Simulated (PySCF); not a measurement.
Al2(mu-H)2(Br)4 (Al2Br4H2), SMILES [Br][AlH][Br].[Br][AlH][Br] (of the two monomers; the molecule is their bridged dimer), neutral, multiplicity 1.

Geometry optimised at PBE-D3(BJ)/def2-SVP. The isomer is the one that the SMILES or the coordinates give; other isomers of the formula were not compared.

The numbers are results of ωB97X/def2-TZVP (PySCF), not measurements.

Isolated molecule, no solvent.

The total energy is -10783.10219 hartree and the point group comes out as D2h. The highest occupied level is -11.07 eV. The lowest empty level is 0.04 eV, the orbital gap is 11.11 eV and the dipole moment comes out as 0.00 D. The quadrupole, principal values (traceless, Buckingham form, about the centre of nuclear charge) comes out as -4.80, -3.66, 8.47 D·Å.
